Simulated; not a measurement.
Problem. At2+, 83 electrons, occupied as [Hg] 6p3. Calculated with a radial shooting solver on a logarithmic mesh with Libxc functionals: scalar-relativistic Kohn-Sham, SCAN, spin-polarised, spherical densities, finite nucleus; open shells are filled with parallel spins first (spin-orbit coupling, left out, can overturn this in heavy ions); meta-GGA in the generalised Kohn-Sham scheme; Fermi nuclear charge, rms radius 5.5391 fm. Some entries of the table are withheld. Estimate them.

orbital,occ.,eigenvalue (Ry),<r^2> (bohr^2),r(max) (bohr)
1s up,1,-7054.926,0.0003253,0.009300
1s down,1,-7054.921,0.0003253,0.009300
2s up,1,-1282.533,0.004907,0.05428
2s down,1,-1282.530,0.004907,0.05428
2p up,3,-1091.034,0.004236,0.04555
2p down,3,-1091.030,0.004236,0.04555
3s up,1,-315.0394,0.03146,0.1531
3s down,1,-315.0360,0.03146,0.1531
3p up,3,-260.4339,0.03292,0.1540
3p down,3,-260.4297,0.03292,0.1540
3d up,5,-207.0776,0.02735,0.1258
3d down,5,-207.0729,0.02735,0.1258
4s up,1,-75.81055,0.1487,0.3434
4s down,1,-75.80590,0.1487,0.3435
4p up,3,-57.85010,0.1709,0.3633
4p down,3,-57.84602,0.1709,0.3633
4d up,5,-37.74841,0.1902,0.3683
4d down,5,-37.74238,0.1902,0.3683
4f up,7,-15.84509,0.2072,0.3280
4f down,7,-15.83594,0.2071,0.3280
5s up,1,(1),(2),0.7364
5s down,1,(3),(4),0.7365
5p down,3,-10.17183,0.9001,0.8210
5p up,3,-10.16568,0.9006,0.8198
5d up,5,-4.36941,1.448,0.9603
5d down,5,-4.34601,1.415,0.9605
6s up,1,-2.86053,4.084,1.709
6s down,1,-2.66143,3.904,1.682
6p up,3,-1.80741,6.078,2.060

Solution. 
(1) 5s up eigenvalue (Ry): -15.33563
(2) 5s up <r^2> (bohr^2): 0.6977
(3) 5s down eigenvalue (Ry): -15.33409
(4) 5s down <r^2> (bohr^2): 0.6998

Timing: the run behind this took 0.5 s on one thread (processor not recorded).
